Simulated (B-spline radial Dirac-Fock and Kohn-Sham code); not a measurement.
# X-ray scattering factor of Pd¹²⁺

System: the Pd¹²⁺ ion, configuration [Ar] 3d10 4s2 4p4.

Input file task.json (cfg lists n, l and occupation; rrms is the nuclear radius in fm):

```json
{"items": [{
  "Z": 46,
  "q": 12,
  "cfg": [[1, 0, 2], [2, 0, 2], [2, 1, 6], [3, 0, 2], [3, 1, 6], [3, 2, 10], [4, 0, 2], [4, 1, 4]],
  "A": 106,
  "rrms": 4.5318,
  "do": ["scatter"],
  "s": [0.0, 0.07, 0.08, 0.09, 0.11, 0.13, 0.16, 0.19, 0.22, 0.27, 0.32, 0.38, 0.45, 0.54, 0.64, 0.76, 0.91, 1.08, 1.29, 1.53, 1.83, 2.18, 2.59],
  "pz": [0, 0.1, 0.2, 0.3, 0.4, 0.5, 0.6, 0.8, 1.0, 1.2, 1.4, 1.6, 1.8, 2.0, 2.5, 3.0, 4.0, 5.0, 7.0, 10.0, 15.0, 20.0, 30.0, 40.0, 60.0, 100.0],
  "hv_scatter": [1000, 5000, 8047.8, 17479.3, 30000, 50000, 100000, 1000000]
}]}
```

Run with: `python xray_run.py task.json out`

Method: Dirac-Fock densities. Computed with a radial finite-basis atomic code. f₀ is the Fourier transform of the spherical electron density, S the Waller-Hartree incoherent function, and s = sin θ/λ.

```tsv
s (Å⁻¹)	f₀	S
0	34.000	0.000
0.07	33.701	0.316
0.08	33.611	0.410
0.09	33.509	0.516
0.11	33.273	0.759
0.13	32.994	1.042
0.16	32.503	1.531
0.19	31.932	2.084
0.22	31.293	2.683
0.27	30.108	3.748
0.32	28.820	4.842
0.38	27.211	6.138
0.45	25.340	7.576
0.54	23.070	9.276
0.64	20.820	10.974
0.76	18.501	12.786
0.91	16.052	14.779
1.08	13.671	16.773
1.29	11.178	18.944
1.53	8.962	21.079
1.83	7.124	23.272
2.18	5.916	25.256
2.59	5.105	26.992
```

f₀ starts at the number of electrons, 34, and has fallen to half at s ≈ 0.85 Å⁻¹. The sum of ⟨r²⟩ over the electrons is 8.356 bohr².
